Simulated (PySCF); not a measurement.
H3Si2, charge +1, singlet, at a GFN2-xTB geometry (a state made from the parent by changing its charge), with bond 3-1 at 2.0 times its length; TPSS/6-31G* run with PySCF.

PySCF was given this input:
```python
from pyscf import gto, scf, dft

mol = gto.Mole()
mol.atom = '''
    Si    1.07050574   -0.62452841    0.04133727
    Si   -0.94568308    0.49751882   -0.02880908
    H     2.98118946    1.65944447   -0.27183457
    H    -1.73768766    1.74724446   -0.12454343
    H    -2.03567727   -0.48656811    0.06439735
'''
mol.basis = '6-31g*'
mol.charge = 1
mol.verbose = 4
mol.build()

mf = dft.RKS(mol)
mf.xc = 'tpss'
mf.DIIS = scf.EDIIS
mf.kernel()
```

Q: Predict the main parts of the log of this PySCF run.

A: 
```
PySCF version 2.14.0

[INPUT] verbose = 4
[INPUT] num. atoms = 5
[INPUT] num. electrons = 30
[INPUT] charge = 1
[INPUT] spin (= nelec alpha-beta = 2S) = 0
[INPUT] symmetry False subgroup None
[INPUT] Mole.unit = angstrom
[INPUT] Symbol           X                Y                Z      unit          X                Y                Z       unit  Magmom
[INPUT]  1 Si     1.070505740000  -0.624528410000   0.041337270000 AA    2.022962663375  -1.180187651910   0.078116119037 Bohr   0.0
[INPUT]  2 Si    -0.945683080000   0.497518820000  -0.028809080000 AA   -1.787082021835   0.940174311617  -0.054441271101 Bohr   0.0
[INPUT]  3 H      2.981189460000   1.659444470000  -0.271834570000 AA    5.633631604840   3.135895567224  -0.513692888489 Bohr   0.0
[INPUT]  4 H     -1.737687660000   1.747244460000  -0.124543430000 AA   -3.283753767436   3.301813502064  -0.235352973314 Bohr   0.0
[INPUT]  5 H     -2.035677270000  -0.486568110000   0.064397350000 AA   -3.846872518302  -0.919480468847   0.121693354648 Bohr   0.0

nuclear repulsion = 64.0807746260106
number of shells = 22
number of NR pGTOs = 114
number of NR cGTOs = 42
basis = 6-31g*
ecp = {}

******** <class 'pyscf.dft.rks.RKS'> ********
method = RKS
initial guess = minao
damping factor = 0
level_shift factor = 0
DIIS = <class 'pyscf.scf.diis.EDIIS'>
diis_start_cycle = 1
diis_space = 8
diis_damp = 0
SCF conv_tol = 1e-09
SCF conv_tol_grad = None
SCF max_cycles = 50
direct_scf = True
direct_scf_tol = 1e-13
XC library pyscf.dft.libxc version 7.1.2
    S. Lehtola, C. Steigemann, M. J. T. Oliveira, and M. A. L. Marques,  SoftwareX 7, 1–5 (2018)
XC functionals = tpss
    J. Tao, J. P. Perdew, V. N. Staroverov, and G. E. Scuseria,  Phys. Rev. Lett. 91, 146401 (2003)
    J. P. Perdew, J. Tao, V. N. Staroverov, and G. E. Scuseria,  J. Chem. Phys. 120, 6898 (2004)
    J. Tao, J. P. Perdew, V. N. Staroverov, and G. E. Scuseria,  Phys. Rev. Lett. 91, 146401 (2003)
    J. P. Perdew, J. Tao, V. N. Staroverov, and G. E. Scuseria,  J. Chem. Phys. 120, 6898 (2004)
radial grids:
    Treutler-Ahlrichs [JCP 102, 346 (1995); DOI:10.1063/1.469408] (M4) radial grids

becke partition: Becke, JCP 88, 2547 (1988); DOI:10.1063/1.454033
pruning grids: <function nwchem_prune>
grids dens level: 3
symmetrized grids: False
atomic radii adjust function: <function treutler_atomic_radii_adjust>
small_rho_cutoff = 0
Set gradient conv threshold to 3.16228e-05
Initial guess from minao.
tot grids = 67784
init E= -580.442062253917
  HOMO = -0.214500879428903  LUMO = -0.19288052238347  gap/eV = 0.58832
cycle= 1 E= -580.110285894053  delta_E= 0.332  |g|= 0.419  |ddm|= 2.02
  HOMO = -0.533787257124889  LUMO = -0.472477405044481  gap/eV = 1.66833
cycle= 2 E= -579.873490214564  delta_E= 0.237  |g|= 0.597  |ddm|= 2.16
  HOMO = -0.39017499278199  LUMO = -0.385691061208105  gap/eV = 0.12201
cycle= 3 E= -580.209488203945  delta_E= -0.336  |g|= 0.258  |ddm|= 2.08
  HOMO = -0.390174992782473  LUMO = -0.385691061199951  gap/eV = 0.12201
cycle= 4 E= -580.209488203962  delta_E= -1.68e-11  |g|= 0.258  |ddm|= 5.15e-10
  HOMO = -0.390174992853449  LUMO = -0.385691059996274  gap/eV = 0.12201
cycle= 5 E= -580.209488206253  delta_E= -2.29e-09  |g|= 0.258  |ddm|= 7.6e-08
  HOMO = -0.390174992874516  LUMO = -0.385691059638995  gap/eV = 0.12201
cycle= 6 E= -580.209488206935  delta_E= -6.81e-10  |g|= 0.258  |ddm|= 2.26e-08
  HOMO = -0.390174992781952  LUMO = -0.385691061208792  gap/eV = 0.12201
cycle= 7 E= -580.209488203944  delta_E= 2.99e-09  |g|= 0.258  |ddm|= 9.91e-08
  HOMO = -0.39017499267422  LUMO = -0.385691063035763  gap/eV = 0.12201
cycle= 8 E= -580.209488200466  delta_E= 3.48e-09  |g|= 0.258  |ddm|= 1.15e-07
  HOMO = -0.39017499291753  LUMO = -0.385691058909533  gap/eV = 0.12201
cycle= 9 E= -580.209488208325  delta_E= -7.86e-09  |g|= 0.258  |ddm|= 2.61e-07
  HOMO = -0.39273150382079  LUMO = -0.344295871907943  gap/eV = 1.31800
cycle= 10 E= -579.934891693704  delta_E= 0.275  |g|= 0.536  |ddm|= 1.46
  HOMO = -0.481934117815688  LUMO = -0.406680776736609  gap/eV = 2.04775
cycle= 11 E= -579.825807981757  delta_E= 0.109  |g|= 0.647  |ddm|= 2.09
  HOMO = -0.43818852327287  LUMO = -0.424648585983187  gap/eV = 0.36844
cycle= 12 E= -579.645748956347  delta_E= 0.18  |g|= 0.885  |ddm|= 2.11
  HOMO = -0.387692924875738  LUMO = -0.372045550369492  gap/eV = 0.42579
cycle= 13 E= -579.983281156272  delta_E= -0.338  |g|= 0.394  |ddm|= 1.96
  HOMO = -0.387692919609346  LUMO = -0.372045553002928  gap/eV = 0.42579
cycle= 14 E= -579.983281179564  delta_E= -2.33e-08  |g|= 0.394  |ddm|= 9.91e-08
  HOMO = -0.387692918922411  LUMO = -0.372045553283743  gap/eV = 0.42579
cycle= 15 E= -579.983281181435  delta_E= -1.87e-09  |g|= 0.394  |ddm|= 1.01e-08
  HOMO = -0.387692918768812  LUMO = -0.372045553368347  gap/eV = 0.42579
cycle= 16 E= -579.98328118226  delta_E= -8.25e-10  |g|= 0.394  |ddm|= 3.39e-09
  HOMO = -0.387692918415931  LUMO = -0.372045553458824  gap/eV = 0.42579
cycle= 17 E= -579.983281182222  delta_E= 3.89e-11  |g|= 0.394  |ddm|= 5.75e-09
  HOMO = -0.387692920345532  LUMO = -0.372045552772635  gap/eV = 0.42579
cycle= 18 E= -579.983281178875  delta_E= 3.35e-09  |g|= 0.394  |ddm|= 2.68e-08
  HOMO = -0.341507154635758  LUMO = -0.286597722309544  gap/eV = 1.49416
cycle= 19 E= -579.735573948766  delta_E= 0.248  |g|= 0.75  |ddm|=    2
  HOMO = -0.424165861987882  LUMO = -0.37383615752197  gap/eV = 1.36954
cycle= 20 E= -579.838080891705  delta_E= -0.103  |g|= 0.612  |ddm|= 2.19
  HOMO = -0.483291012958729  LUMO = -0.432501097900863  gap/eV = 1.38206
cycle= 21 E= -578.578885121102  delta_E= 1.26  |g|= 1.56  |ddm|= 2.77
  HOMO = -0.40601632226306  LUMO = -0.342594452268039  gap/eV = 1.72580
cycle= 22 E= -579.514466334068  delta_E= -0.936  |g|= 0.881  |ddm|= 3.54
  HOMO = -0.390557756104713  LUMO = -0.363671012208673  gap/eV = 0.73163
cycle= 23 E= -579.974408124247  delta_E= -0.46  |g|= 0.522  |ddm|=    2
  HOMO = -0.390557755457454  LUMO = -0.363671011563369  gap/eV = 0.73163
cycle= 24 E= -579.974408119611  delta_E= 4.64e-09  |g|= 0.522  |ddm|= 1.69e-08
  HOMO = -0.390557756519089  LUMO = -0.363671013140634  gap/eV = 0.73163
cycle= 25 E= -579.974408128227  delta_E= -8.62e-09  |g|= 0.522  |ddm|= 2.95e-08
  HOMO = -0.390557755210454  LUMO = -0.363671012927028  gap/eV = 0.73163
cycle= 26 E= -579.974408120978  delta_E= 7.25e-09  |g|= 0.522  |ddm|= 3.6e-08
  HOMO = -0.390557756153861  LUMO = -0.363671012274714  gap/eV = 0.73163
cycle= 27 E= -579.974408124633  delta_E= -3.66e-09  |g|= 0.522  |ddm|= 3.2e-08
  HOMO = -0.374497663741487  LUMO = -0.337950980782993  gap/eV = 0.99449
cycle= 28 E= -579.872191595152  delta_E= 0.102  |g|= 0.611  |ddm|= 0.371
  HOMO = -0.384059633154997  LUMO = -0.351958049048142  gap/eV = 0.87353
cycle= 29 E= -579.924555996391  delta_E= -0.0524  |g|= 0.563  |ddm|= 0.186
  HOMO = -0.490719798827295  LUMO = -0.386567282384145  gap/eV = 2.83413
cycle= 30 E= -577.519673851057  delta_E=  2.4  |g|= 1.76  |ddm|= 3.71
  HOMO = -0.416465115274552  LUMO = -0.327324318857465  gap/eV = 2.42564
cycle= 31 E= -578.108405502435  delta_E= -0.589  |g|= 1.65  |ddm|= 5.07
  HOMO = -0.292592931021038  LUMO = -0.232844523379526  gap/eV = 1.62584
cycle= 32 E= -579.649211811516  delta_E= -1.54  |g|= 0.834  |ddm|= 3.93
  HOMO = -0.308861336775773  LUMO = -0.251566803929732  gap/eV = 1.55906
cycle= 33 E= -579.720260924897  delta_E= -0.071  |g|= 0.766  |ddm|= 0.204
  HOMO = -0.308861334426533  LUMO = -0.251566796918908  gap/eV = 1.55906
cycle= 34 E= -579.72026091312  delta_E= 1.18e-08  |g|= 0.766  |ddm|= 1.5e-07
  HOMO = -0.308861334811119  LUMO = -0.251566801256219  gap/eV = 1.55906
cycle= 35 E= -579.720260916433  delta_E= -3.31e-09  |g|= 0.766  |ddm|= 1.3e-07
  HOMO = -0.308861334848742  LUMO = -0.251566801183167  gap/eV = 1.55906
cycle= 36 E= -579.720260916541  delta_E= -1.08e-10  |g|= 0.766  |ddm|= 3.83e-09
  HOMO = -0.308861334917412  LUMO = -0.251566801656576  gap/eV = 1.55906
cycle= 37 E= -579.720260917002  delta_E= -4.61e-10  |g|= 0.766  |ddm|= 1.32e-08
  HOMO = -0.30886133604564  LUMO = -0.25156680196036  gap/eV = 1.55906
cycle= 38 E= -579.720260921327  delta_E= -4.33e-09  |g|= 0.766  |ddm|= 3.41e-08
  HOMO = -0.471750860951594  LUMO = -0.332755786350145  gap/eV = 3.78225
cycle= 39 E= -576.732619257133  delta_E= 2.99  |g|= 1.95  |ddm|= 4.27
  HOMO = -0.45110461135916  LUMO = -0.354631057508623  gap/eV = 2.62518
cycle= 40 E= -577.478223354008  delta_E= -0.746  |g|= 1.83  |ddm|= 5.75
  HOMO = -0.267068954077244  LUMO = -0.211579683790319  gap/eV = 1.50994
cycle= 41 E= -579.588823950193  delta_E= -2.11  |g|= 0.885  |ddm|= 4.42
  HOMO = -0.26706895358448  LUMO = -0.211579684267712  gap/eV = 1.50994
cycle= 42 E= -579.588823947437  delta_E= 2.76e-09  |g|= 0.885  |ddm|= 4.71e-08
  HOMO = -0.267068953581102  LUMO = -0.211579684270983  gap/eV = 1.50994
cycle= 43 E= -579.588823947418  delta_E= 1.96e-11  |g|= 0.885  |ddm|= 3.23e-10
  HOMO = -0.267068954220092  LUMO = -0.21157968365193  gap/eV = 1.50994
cycle= 44 E= -579.588823950992  delta_E= -3.57e-09  |g|= 0.885  |ddm|= 6.1e-08
  HOMO = -0.267068953563526  LUMO = -0.211579684288009  gap/eV = 1.50994
cycle= 45 E= -579.58882394732  delta_E= 3.67e-09  |g|= 0.885  |ddm|= 6.27e-08
  HOMO = -0.267068953554431  LUMO = -0.211579684296824  gap/eV = 1.50994
cycle= 46 E= -579.588823947269  delta_E= 5.04e-11  |g|= 0.885  |ddm|= 8.69e-10
  HOMO = -0.267068953593646  LUMO = -0.211579684258829  gap/eV = 1.50994
cycle= 47 E= -579.588823947488  delta_E= -2.18e-10  |g|= 0.885  |ddm|= 3.75e-09
  HOMO = -0.470417984825369  LUMO = -0.318515156009812  gap/eV = 4.13349
cycle= 48 E= -576.486751677726  delta_E=  3.1  |g|= 2.01  |ddm|= 4.58
  HOMO = -0.458965772190675  LUMO = -0.361681548872801  gap/eV = 2.64724
cycle= 49 E= -577.387857832718  delta_E= -0.901  |g|= 1.86  |ddm|= 5.93
  HOMO = -0.261620635931189  LUMO = -0.208106590922308  gap/eV = 1.45619
cycle= 50 E= -579.563163353542  delta_E= -2.18  |g|= 0.904  |ddm|= 4.47
SCF not converged.
SCF energy = -579.563163353542
```

The run did not converge; its last values are not results.
